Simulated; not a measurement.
Calculated with an electronic-structure code (gas phase, PBE0-D4/def2-TZVP geometries, no zero-point term in ΔE). CCSD(T)/CBS is the MP2 limit (def2-TZVPP, def2-QZVPP) plus CCSD(T) − MP2 in def2-TZVPP, frozen cores. DFT in def2-TZVPP. B3LYP here is the variant with VWN-RPA as its local correlation; programs differ in this.

`[AlH2][N]1[CH2][AlH]1` + `BSB` → `B[S][AlH2]` + `B[N]1[CH2][AlH]1`  (redistribution)

`[AlH2][N]1[CH2][AlH]1`:

```xyz
9

Al   -0.096    1.531   -0.969
N     0.189    0.117    0.054
C    -0.632   -1.158    0.275
Al    1.008   -0.930    1.205
H     0.996    2.683   -0.940
H    -1.401    1.619   -1.870
H    -1.605   -0.991    0.736
H    -0.732   -1.787   -0.610
H     2.273   -1.086    2.119
```

`BSB`:

Cartesian coordinates in Å:
```
B 0.888 0.221 1.072
S 0.852 0.269 -0.723
B -0.835 -0.204 -1.117
H -0.089 -0.079 1.682
H 1.919 0.500 1.602
H -1.130 -0.250 -2.271
H -1.605 -0.456 -0.245
```

`B[S][AlH2]`:

Cartesian coordinates in Å:
```
B -1.059 0.717 -0.866
S 0.544 0.020 -1.237
Al 1.094 -0.711 0.769
H -1.513 0.683 0.238
H -1.658 1.218 -1.768
H 0.093 -0.500 1.970
H 2.499 -1.426 0.895
```

`B[N]1[CH2][AlH]1`:

```xyz
9

B    -0.388    0.305    1.512
N     0.181    0.087    0.264
C    -0.531   -0.327   -1.020
Al    1.351   -0.047   -1.049
H    -1.573    0.169    1.674
H     0.324    0.630    2.424
H    -0.981   -1.318   -0.974
H    -1.246    0.410   -1.385
H     2.863    0.090   -1.447
```

```tsv
level	ΔE (kJ/mol)
BLYP-D4	-68.9
ωB97M-V	-71.7
PBE-QIDH	-70.7
PBE0	-74.4
B3LYP	-70.9
CCSD(T)/def2-SVP	-71.0
MP2/def2-TZVPP	-64.8
MP2/CBS(def2)	-65.9
```

(1) What does CCSD(T)/CBS give? (An estimate is asked.)

Largest T1 diagnostic among the species: 0.014.

Results:

(1) The calculation gave: -67.1 kJ/mol. The listed levels differ from it by -1.8, -4.6, -3.6, -7.3, -3.8, -3.9, 2.3, 1.2 kJ/mol.

At CCSD(T), def2-SVP lies −3.9 kJ/mol from the extrapolated value and def2-TZVPP +1.1 kJ/mol. In def2-TZVPP, CCSD(T) changes the Hartree–Fock value by +3.6 kJ/mol (the triples alone add +0.8 kJ/mol) and MP2 changes it by +4.7 kJ/mol.

CCSD(T)/CBS has its own doubt, a few kJ/mol and more with outer-core shells, so smaller differences from it don't rank the levels.

Wall times of runs on species here (7 to 9 atoms): CCSD(T)/def2-SVP single point (4 runs), 0.75 to 2.2 s each; PBE0-D4/def2-TZVPP single point (4 runs), 1.7 to 3.7 s each; B97M-V/def2-TZVPP single point (4 runs), 6 to 13 s each; MP2/def2-QZVPP single point (4 runs), 8.5 to 21 s each; PBE0-D4/def2-TZVP relaxation (4 runs), 11 to 30 s each; PBE0-D4/def2-TZVP vibrational analysis (4 runs), 49 s to 2.3 min each. They ran on 2 threads of Arm Neoverse V1 or Arm Neoverse V2. The hosts were shared, and the program was a development build.
